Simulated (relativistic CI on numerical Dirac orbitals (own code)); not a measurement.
**Level scheme of No XXII**

Method of calculation: Dirac-Coulomb-Breit CI, separate exchange-only KLI orbitals for each configuration, model QED, unscaled Slater integrals (own radial code, finite nucleus).

CI space (outside the closed core [Xe] 4f14): 5d10 5f 6s2, 5d10 5f2 6s, 5d10 5f 6s 6p, 5d10 6s2 6p, 5d10 6s 6p2, 5d10 5f 6s 6d, 5d10 6s2 5g, 5d9 5f2 6s2, 5d10 6s2 6d, 5d10 5f2 6d, 5d10 5f 6s 6f, 5d10 5f3, 5d9 5f4, 5d10 6s 6p 6d, 5d10 6p2 6d, 5d10 6p 6d2. Double excitations out of closed p, d and f shells are left out; levels of such configurations are missing from the list, as are those of other unlisted configurations, and high levels can miss mixing partners.

The lowest level is 5d10 5f 6s2 2F°_5/2, with 100 % of that term; Hund's rules for 5d10 5f 6s2 give 2F° with J = 5/2, in agreement.

```tsv
No.	Configuration	Term	J	E (cm⁻¹)	%	jj configuration (%)
1	5d10 5f 6s2	2F°	5/2	0	100	5f5/2 (100)
2	5d10 5f 6s2	2F°	7/2	31093	100	5f7/2 (100)
3	5f2(3H) 6s	4H	7/2	95626	88	5f5/2^2 6s (97)
4	5f2(3H) 6s	4H	9/2	103141	62	5f5/2^2 6s (89)
5	5f2(3F) 6s	4F	3/2	108561	83	5f5/2^2 6s (89)
6	5f2(3F) 6s	4F	5/2	114477	65	5f5/2^2 6s (82)
7	5f2(3H) 6s	4H	11/2	126443	92	5f5/2 5f7/2 6s (95)
8	5f2(3H) 6s	4H	9/2	130688	32	5f5/2 5f7/2 6s (92)
9	5f2(3F) 6s	4F	7/2	131731	86	5f5/2 5f7/2 6s (98)
10	5f2(3H) 6s	2H	9/2	139581	62	5f5/2 5f7/2 6s (94)
11	5f2(3F) 6s	2F	5/2	142614	47	5f5/2 5f7/2 6s (83)
12	5f2(1G) 6s	2G	7/2	142892	54	5f5/2 5f7/2 6s (92)
13	5f2(3H) 6s	4H	13/2	144627	85	5f5/2 5f7/2 6s (50)
14	5f2(3P) 6s	4P	1/2	146975	81	5f5/2^2 6s (80)
15	5d10 6s2 6p	2P°	1/2	152806	100	6p1/2 (100)
16	5f2(3P) 6s	4P	5/2	157343	48	5f5/2 5f7/2 6s (98)
17	5f2(3P) 6s	4P	3/2	157510	62	5f5/2 5f7/2 6s (91)
18	5f2(3H) 6s	2H	11/2	158785	53	5f5/2 5f7/2 6s (84)
19	5f2(1G) 6s	2G	9/2	166077	49	5f7/2^2 6s (97)
20	5f2(3P) 6s	4P	3/2	166307	35	5f5/2 5f7/2 6s (81)
21	5f2(1I) 6s	2I	13/2	174438	85	5f7/2^2 6s (50)
22	5f2(3F) 6s	2F	7/2	177367	69	5f7/2^2 6s (93)
23	5f2(3P) 6s	2P	1/2	178267	86	5f5/2 5f7/2 6s (89)
24	5f2(1I) 6s	2I	11/2	179591	55	5f7/2^2 6s (79)
25	5f2(1D) 6s	2D	5/2	188699	49	5f7/2^2 6s (98)
26	5f2(3P) 6s	2P	3/2	200291	71	5f7/2^2 6s (82)
27	5d10 5f3	4I°	9/2	218540	73	5f5/2^3 (91)
28	5f2(1S) 6s	2S	1/2	234864	83	5f7/2^2 6s (90)
29	5d10 5f3	4F°	3/2	242114	48	5f5/2^3 (90)
30	5d10 5f3	4I°	11/2	242843	92	5f5/2^2 5f7/2 (97)
31	5d10 5f 6s 6p	4G	5/2	243561	64	5f5/2 6s 6p1/2 (99)
32	5d10 5f3	4G°	5/2	254885	47	5f5/2^3 (78)
33	5d10 5f3	2G°	9/2	257304	35	5f5/2^2 5f7/2 (90)
34	5d10 5f3	4I°	13/2	259392	73	5f5/2^2 5f7/2 (64)
35	5d10 5f 6s 6p	4G	7/2	264204	48	5f5/2 6s 6p1/2 (91)
36	5d10 5f3	4F°	5/2	264543	58	5f5/2^2 5f7/2 (92)
37	5d10 5f3	4S°	3/2	264843	48	5f5/2^2 5f7/2 (94)
38	5d10 5f3	2G°	7/2	265915	51	5f5/2^2 5f7/2 (96)
39	5d10 5f 6s 6p	4F	3/2	270725	54	5f5/2 6s 6p1/2 (97)
40	5d10 5f3	4I°	15/2	271370	46	5f5/2^2 5f7/2 (63)
41	5d10 5f 6s 6p	2D	5/2	272631	24	5f5/2 6s 6p1/2 (94)
42	5d10 5f3	4G°	7/2	274143	67	5f5/2^2 5f7/2 (89)
43	5d10 5f 6s 6p	4D	7/2	279934	40	5f7/2 6s 6p1/2 (95)
44	5d10 5f3	2K°	13/2	282694	68	5f5/2 5f7/2^2 (67)
45	5d10 5f3	2H°	11/2	282841	47	5f5/2^2 5f7/2 (70)
46	5d10 5f3	4D°	1/2	283603	51	5f5/2^2 5f7/2 (96)
47	5d10 5f3	4D°	3/2	284025	40	5f5/2^2 5f7/2 (75)
48	5d10 5f3	4F°	9/2	284153	48	5f5/2 5f7/2^2 (61)
49	5d10 5f3	4D°	5/2	285586	41	5f5/2^2 5f7/2 (88)
50	5d10 5f3	4G°	9/2	292336	58	5f5/2 5f7/2^2 (79)
51	5d10 5f3	2G°	7/2	293277	47	5f5/2 5f7/2^2 (95)
52	5d10 5f3	2L°	15/2	293780	54	5f5/2 5f7/2^2 (41)
53	5d10 5f3	2H°	11/2	296867	72	5f5/2 5f7/2^2 (62)
54	5d10 5f3	2D°	3/2	298627	37	5f5/2 5f7/2^2 (81)
55	5d10 5f 6s 6p	4G	9/2	300337	35	5f7/2 6s 6p1/2 (98)
56	5d10 5f3	2D°	5/2	304400	73	5f5/2 5f7/2^2 (93)
57	5d10 5f 6s 6p	2D	5/2	305723	40	5f7/2 6s 6p1/2 (93)
58	5d10 5f 6s 6p	2G	7/2	307986	49	5f7/2 6s 6p1/2 (96)
59	5d10 5f3	4G°	11/2	309027	53	5f5/2 5f7/2^2 (88)
60	5d10 5f3	2H°	9/2	309200	61	5f5/2 5f7/2^2 (67)
61	5d10 5f3	2P°	1/2	310751	51	5f5/2 5f7/2^2 (96)
62	5d10 5f3	4D°	7/2	312924	86	5f5/2 5f7/2^2 (62)
63	5d10 5f3	2I°	13/2	314419	91	5f5/2 5f7/2^2 (97)
64	5d10 5f3	2D°	3/2	317051	48	5f5/2 5f7/2^2 (88)
65	5d10 5f3	2L°	17/2	317676	100	5f5/2 5f7/2^2 (100)
66	5d10 5f3	2K°	15/2	322221	55	5f7/2^3 (71)
67	5d10 5f3	2F°	5/2	323562	52	5f5/2 5f7/2^2 (94)
68	5d10 5f3	2G°	9/2	323998	55	5f7/2^3 (79)
69	5d10 5f3	2D°	3/2	336779	49	5f7/2^3 (90)
70	5d10 5f3	2H°	11/2	338847	59	5f7/2^3 (83)
```

Energies count from the lowest computed level; ° marks odd parity. Percentages are summed over parent terms; the parents shown are those of the largest component, closed shells are left out there. Filled j subshells are mostly left out of the jj labels.

The mean weight of the leading LS term, summed over parents, in these 70 levels is 61 %, and that of the leading jj configuration (from the same eigenvectors) 86 %, so jj coupling describes them better and the LS labels are nominal.

At this charge transitions that keep the count of f electrons are usually good to a few per cent. Terms inside the open d or f shell come out 10 to 20 % too wide with unscaled integrals. Levels that differ in their count of f electrons can be misplaced by several ten thousand cm⁻¹, since the correlation energy of f electrons is missing or only estimated; rates across such gaps can be off by orders of magnitude.

LS names give the leading component of a level, which can be under half, so a name can repeat, a term be missing and a line seem to break the LS rules.

Time and hardware: the run behind this took 2.8 s on one thread of Intel Xeon Platinum 8375C (Ice Lake). The host was shared with other jobs.
